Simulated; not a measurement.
Numerical settings for neutral roentgenium, [Rn] 5f14 6d10 7s1. All-electron calculation, Dirac Kohn-Sham, BLYP, spin-unpolarised, spherical densities, point nucleus. Program: a radial shooting solver on a logarithmic mesh with Libxc functionals. The defaults (mesh step 0.008 in ln r, mesh end at 40 bohr or more with all orbitals vanishing there, Anderson mixing 0.5 over 9 steps, residual threshold near 1e-9 with the energy settled to 1e-9 hartree or 1e-11 of itself, here a cap of 57 iterations) give E = -46348.437 hartree and 6d5/2 at -5.301 eV in 15 iterations. Run on one thread of a shared host, so times are rough (Arm Neoverse N1): 0.31 s of CPU time, 0.31 s wall, 15 iterations on 2728 mesh points. Changes against that run (0 stands for a change within the tolerance of the run):

[
 {"setting": "mesh step in ln r 0.012", "iterations": "15", "converged": "yes", "E (mhartree)": "0", "e(6d5/2) (meV)": "0", "CPU (s)": "0.21"},
 {"setting": "mesh step in ln r 0.005", "iterations": "15", "converged": "yes", "E (mhartree)": "0", "e(6d5/2) (meV)": "0", "CPU (s)": "0.48"},
 {"setting": "mesh step in ln r 0.2", "iterations": "4", "converged": "no", "E (mhartree)": "diverged", "e(6d5/2) (meV)": "-", "CPU (s)": "0.02"},
 {"setting": "mesh end (bohr) 20", "iterations": "15", "converged": "yes", "E (mhartree)": "0", "e(6d5/2) (meV)": "0", "CPU (s)": "0.29"},
 {"setting": "mesh end (bohr) 3", "iterations": "14", "converged": "level above zero", "E (mhartree)": "+2.36e+03", "e(6d5/2) (meV)": "+1.81e+04", "CPU (s)": "0.23"},
 {"setting": "residual threshold 0.01", "iterations": "10", "converged": "yes", "E (mhartree)": "0", "e(6d5/2) (meV)": "-2.25", "CPU (s)": "0.24"},
 {"setting": "residual threshold 1e-16", "iterations": "57", "converged": "no", "E (mhartree)": "0", "e(6d5/2) (meV)": "0", "CPU (s)": "0.59"},
 {"setting": "mixing 2.5", "iterations": "16", "converged": "yes", "E (mhartree)": "0", "e(6d5/2) (meV)": "0", "CPU (s)": "0.35"},
 {"setting": "linear mixing, mixing 0.8", "iterations": "57", "converged": "no", "E (mhartree)": "+6.02e+04", "e(6d5/2) (meV)": "-1.08e+05", "CPU (s)": "2.2"},
 {"setting": "linear mixing, mixing 0.05", "iterations": "57", "converged": "no", "E (mhartree)": "+8.67", "e(6d5/2) (meV)": "-274", "CPU (s)": "0.97"},
 {"setting": "mixing history 20", "iterations": "20", "converged": "yes", "E (mhartree)": "0", "e(6d5/2) (meV)": "0", "CPU (s)": "0.37"},
 {"setting": "iteration cap 3", "iterations": "3", "converged": "no", "E (mhartree)": "+89.4", "e(6d5/2) (meV)": "-634", "CPU (s)": "0.09"}
]

Settled on a wrong energy, with an occupied level pushed above zero by the early mesh end: mesh end (bohr) 3 (+2.36 hartree). Apart from these: no run marked as converged misses the energy by more than 1 mhartree. A mesh that ends early acts as a hard wall.
